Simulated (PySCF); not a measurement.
These compounds are isomers of formula C7H10N2Si.

A. `InChI=1S/C7H10N2Si/c1-3-6-7(10)5(2)4-8-9-6/h3-4H,1H2,2,10H3`
B. `c1c(N=C)c(N[SiH3])ccc1`
C. `[H]/N=C\C[SiH2]c1cccnc1`

Spectrum 1. $^{1}$H NMR (500 MHz, computed): δ 10.40 (br s, 1H), 9.06 (s, 1H), 9.02 (d, 1H), 8.22 (d, 1H), 8.04 (t, 1H), 7.40 (m, 1H), 4.75 (t, 2H), 1.97 (m, 2H). $^{13}$C{$^{1}$H} NMR (computed): δ 174.0 (CH), 161.0 (CH), 157.8 (CH), 149.5 (CH), 131.2 (C), 127.6 (CH), 32.6 (CH2).

Spectrum 2. $^{1}$H NMR (500 MHz, computed): δ 9.19 (s, 1H), 8.16 (m, 1H), 7.04 (m, 1H), 6.15 (m, 1H), 4.56 (s, 3H), 2.47 (s, 3H). $^{13}$C{$^{1}$H} NMR (computed): δ 161.5 (C), 154.1 (CH), 146.9 (C), 139.9 (CH), 132.4 (CH2), 129.1 (C), 24.6 (CH3).

Spectrum 3. $^{1}$H NMR (500 MHz, computed): δ 7.79 (d, 1H), 7.51 (d, 1H), 7.35 (m, 1H), 7.00 (d, 1H), 6.75 (d, 1H), 6.70 (m, 1H), 5.11 (s, 3H), 3.41 (br s, 1H). $^{13}$C{$^{1}$H} NMR (computed): δ 153.2 (C), 139.0 (CH2), 139.0 (CH), 132.9 (C), 120.5 (CH), 119.9 (CH), 119.8 (CH).

No solvent, no relativistic terms, rapidly exchanging positions averaged, one conformer. Structure optimised with GFN2-xTB; σ from GIAO-PBE0/pcSseg-1; PySCF 2.14.

References, each an isolated molecule treated in the same way: TMS for $^{1}$H (σref 31.72) and $^{13}$C (σref 186.93). Where no couplings were computed, multiplicities follow the n + 1 count of equivalent neighbours, and m marks all less simple cases (inequivalent or close neighbours, rings, F or P nearby). Shifts are as computed. Against solution values, carbons near 30 ppm lie about +3 ppm off and those near 130 ppm about +5 ppm. Of 1211 compounds with measured shifts, 218 miss one by over three times the rms of a fit or turn the order of signals round; such compounds aren't used in these exercises. OH and NH positions are gas-phase values without hydrogen bonding to other molecules.

Which spectrum belongs to which compound?

Answers

1–C, 2–A, 3–B.

- Spectrum 1 (C): 7 $^{13}$C signals; δC 161.0 is an aromatic CH next to a ring nitrogen; δC 157.8 is an aromatic CH next to a ring nitrogen.
- Spectrum 2 (A): 7 $^{13}$C signals; δC 154.1 is an aromatic CH next to a ring nitrogen; δC 139.9 is an alkene CH.
- Spectrum 3 (B): 7 $^{13}$C signals; δC 153.2 is an aromatic carbon bearing nitrogen; δC 139.0 is an aromatic CH.

Run times: 3 timed runs behind this (PBE0/pcSseg-1 NMR shielding; inputs of 20 atoms) took 42 s to 3.1 min of wall time each, on one thread of Intel Xeon at 2.5 GHz (where recorded). Some hosts were shared with other jobs.
